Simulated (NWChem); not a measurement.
Molecule: BNH5Cl; SMILES of its parts ClB.N

```xyz
8

B     -0.8055    -0.4410     0.0000
H     -1.4355    -0.6234     1.0350
H     -1.4355    -0.6234    -1.0350
Cl     0.1345     1.1691     0.0000
N      0.3782    -1.5693     0.0000
H      0.9821    -1.4544    -0.8287
H     -0.0003    -2.5286     0.0000
H      0.9821    -1.4544     0.8287
```
Atoms are numbered in this order, from 1.

Program: NWChem. Pople sets run with spherical d functions. Structure relaxed at the PBE-D3(BJ)/def2-SVP level. Ions are spin-unrestricted doublets at the neutral geometry; other ion states weren't tried. Functional: LC-ωPBE (HJS hole) with 6-31G*; the question gives the range parameter ω in 1/bohr.

Q: Predict the results for range parameter (1/bohr) 0.30. Quantities: vertical ionisation energy, ΔSCF (eV); −ε(HOMO) (eV).

A: 
| Property | Value |
|---|---|
| vertical ionisation energy, ΔSCF (eV) | 9.70 |
| −ε(HOMO) (eV) | 9.21 |
